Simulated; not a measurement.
Fractional charge and spin in the 6s shell of fermium: the spin-up occupation runs from 0 to 1 and the spin-down occupation from 0 to 1; the fullest corner is Fm3+, [Xe] 4f14 5d10 5f(up 5.5, down 5.5) 6p6 6s(up 1, down 1). Calculated with a radial shooting solver on a logarithmic mesh with Libxc functionals: scalar-relativistic Kohn-Sham, BLYP, spin-polarised, spherical densities, point nucleus. Energy (eV) minus the two flat planes that join the four corners (they meet along the diagonal where the two added fractions sum to one electron); zero is where a piecewise linear energy would lie.

down \ up       0    0.25     0.5    0.75       1
0           0.000  -1.475  -1.962  -1.467   0.000
0.25       -1.475  -1.910  -1.365   0.150  -1.412
0.5        -1.962  -1.365   0.201  -1.313  -1.876
0.75       -1.467   0.150  -1.313  -1.827  -1.402
1           0.000  -1.412  -1.876  -1.402   0.000

Corners above the fullest one (they belong to Fm4+ and the next ion): (up 1, down 0) 96.729 eV, (up 0, down 1) 96.729 eV, (up 0, down 0) 209.62 eV. With half an added electron in each spin the energy lies 0.201 eV from the planes, and with half an added electron in spin up alone -1.962 eV. The planes are only a guide here: the flat-plane condition holds for ground states with one frontier orbital, while this shell lies below other occupied shells, so the corners above the fullest one are inner-hole states and not the ground states of those ions.

Cost: 15 timed runs behind this took 0.48 to 0.51 s of wall time each (median 0.49 s), on one thread (processor not recorded).
